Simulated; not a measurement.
Spin states of GeH4, started from a rough parent molecule geometry. Each multiplicity (1, 3) was relaxed separately from this start (or a copy with other small noise):

```xyz
5

Ge    -0.0139    -0.0286    -0.0079
H     -0.5965    -0.8205    -1.0667
H      0.5508    -0.8630     1.0727
H     -1.0168     0.8897     0.5719
H      1.0764     0.8224    -0.5701
```

Charge 0. Energies are electronic, without zero-point terms. Runs at multiplicity 5 are not shown (unconverged, doubtful or too high), so this orders the listed states alone. The multiplicity alone is fixed; the spatial state is the one that the search reached.

Results with B3LYP (VWN5)/def2-TZVP (unrestricted):

```json
[
 {"state": "singlet", "ΔE (kcal/mol)": "0.0", "<S²>": "0.00", "point group": "Td", "bonding": "same bonds, tetrahedral", "Hessian": "minimum"},
 {"state": "triplet", "ΔE (kcal/mol)": "88.4", "<S²>": "2.00", "point group": "C1", "bonding": "separated GeH3 + H (closest contact H···H 5.9 Å), [GeH3].[H]", "Hessian": "no bound minimum reached, the pieces drift apart"}
]
```

- singlet: distances Ge1–H2 1.537 Å, Ge1–H3 1.537 Å, Ge1–H4 1.537 Å, Ge1–H5 1.537 Å; angles at Ge1 109, 109, 109, 109, 109, 109°.
- triplet: distances Ge1–H2 1.544 Å, Ge1–H4 1.544 Å, Ge1–H5 1.544 Å; angles at Ge1 111, 111, 111°.

triplet: Which piece holds the spin is not read from the run.
triplet: Distances between the pieces and their soft modes are only loosely converged.
